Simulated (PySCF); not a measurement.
Species: C₄H₅F₃S.
Structure used (PBE0-D3(BJ)/def2-SVP), in Å, numbered top down from 1:
```
atom  x, y, z in Å
F1     1.9789   -1.0919    0.5362
C2     2.1692    0.0503   -0.1246
F3     3.3412   -0.0244   -0.7454
F4     2.2350    1.0167    0.7892
S5     0.8923    0.3673   -1.3665
C6    -0.5024    0.5872   -0.2776
C7    -1.1122   -0.5942    0.4232
C8    -1.8163    0.0214   -0.7403
H9    -0.5219    1.5538    0.2340
H10   -1.5030   -0.4207    1.4292
H11   -0.6331   -1.5649    0.2800
H12   -2.7069    0.6293   -0.5640
H13   -1.8235   -0.5326   -1.6827
```

The closed-shell ground state was solved at several levels (PySCF, density fitting, gas phase, non-relativistic).

| level | basis functions | total energy (Eh) | HOMO (eV) | LUMO (eV) | gap (eV) | dipole (D) |
| --- | --- | --- | --- | --- | --- | --- |
| wB97X-D/pcSseg-2 | 365 | -853.1991 | -9.33 | 1.84 | 11.17 | 2.57 |
| CAM-B3LYP/def2-SVPD | 216 | -852.5486 | -8.87 | 0.96 | 9.83 | 2.66 |

(1) Estimate the row for PBE0/pcSseg-1, a basis of 168 functions; the other rows only guide the guess.

(2) Over all these levels, which gives the widest orbital gap and which the narrowest?

(3) How far do the dipole and the HOMO energy spread over the levels?

Answers

(1) Total energy -852.4656 Eh, HOMO -7.48 eV, LUMO 0.27 eV, gap 7.75 eV, dipole 2.43 D.

(2) wB97X-D/pcSseg-2 (range-separated hybrid) has the widest, 11.17 eV, and PBE0/pcSseg-1 (global hybrid, 25 % exact exchange) the narrowest, 7.75 eV. Functional and basis both differ between the two, so the spread mixes both effects.

(3) The dipole runs from 2.43 to 2.66 D (mean 2.55 D) and the HOMO from -9.33 to -7.48 eV.

One conformer stands for the species.

Note: wB97X-D ran without an empirical dispersion term, which enters the total energy and its gradient alone.

Wall-clock times with 13 atoms in the input: PBE0/pcSseg-1 NMR shielding, 18 s; TDDFT CAM-B3LYP/def2-SVPD, 83 s; wB97X-D/pcSseg-2 NMR shielding, 1.8 min. They ran on one thread (processor not recorded). Each time covers all that its run computed.
